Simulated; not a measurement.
Species: Pt3+. Configuration: [Xe] 4f14 5d7 (the NIST ground configuration). Calculated with a radial shooting solver on a logarithmic mesh with Libxc functionals: Dirac Kohn-Sham, LDA (Slater exchange, Perdew-Wang correlation), spin-unpolarised, spherical densities, point nucleus; open shells fill j = l - 1/2 first.

Unscreened Slater integrals over Kohn-Sham orbitals (hartree). Large and small components are both included. Empty in this configuration: 6s1/2.

| integral | value |
|---|---|
| F0(5d5/2,5d5/2) | 0.59780 |
| F2(5d5/2,5d5/2) | 0.31203 |
| F4(5d5/2,5d5/2) | 0.20714 |
| F0(5d5/2,5d3/2) | 0.60677 |
| F2(5d5/2,5d3/2) | 0.31645 |
| G2(5d5/2,5d3/2) | 0.31605 |
| G4(5d5/2,5d3/2) | 0.20989 |
| F0(5d5/2,5p3/2) | 0.67601 |
| F2(5d5/2,5p3/2) | 0.33730 |
| G1(5d5/2,5p3/2) | 0.40898 |
| G3(5d5/2,5p3/2) | 0.25320 |
| F0(5d5/2,5p1/2) | 0.69423 |
| G3(5d5/2,5p1/2) | 0.23174 |
| F0(5d5/2,6s1/2) | 0.44763 |
| G2(5d5/2,6s1/2) | 0.11469 |
| F0(5d3/2,5d3/2) | 0.61625 |
| F2(5d3/2,5d3/2) | 0.32161 |
| F0(5d3/2,5p3/2) | 0.68980 |
| F2(5d3/2,5p3/2) | 0.34869 |
| G1(5d3/2,5p3/2) | 0.42946 |
| G3(5d3/2,5p3/2) | 0.26589 |
| F0(5d3/2,5p1/2) | 0.70951 |
| G1(5d3/2,5p1/2) | 0.39799 |
| F0(5d3/2,6s1/2) | 0.45063 |
| G2(5d3/2,6s1/2) | 0.10679 |
| F0(5p3/2,5p3/2) | 0.80202 |
| F2(5p3/2,5p3/2) | 0.43202 |
| F0(5p3/2,5p1/2) | 0.83597 |
| G2(5p3/2,5p1/2) | 0.43879 |
| F0(5p3/2,6s1/2) | 0.47205 |
| G1(5p3/2,6s1/2) | 0.043903 |
| F0(5p1/2,5p1/2) | 0.87637 |
| F0(5p1/2,6s1/2) | 0.47752 |
| G1(5p1/2,6s1/2) | 0.034675 |
| F0(6s1/2,6s1/2) | 0.38749 |

The calculation behind this took 0.26 s of wall time on one thread of Arm Neoverse N1. The host was shared with other jobs.
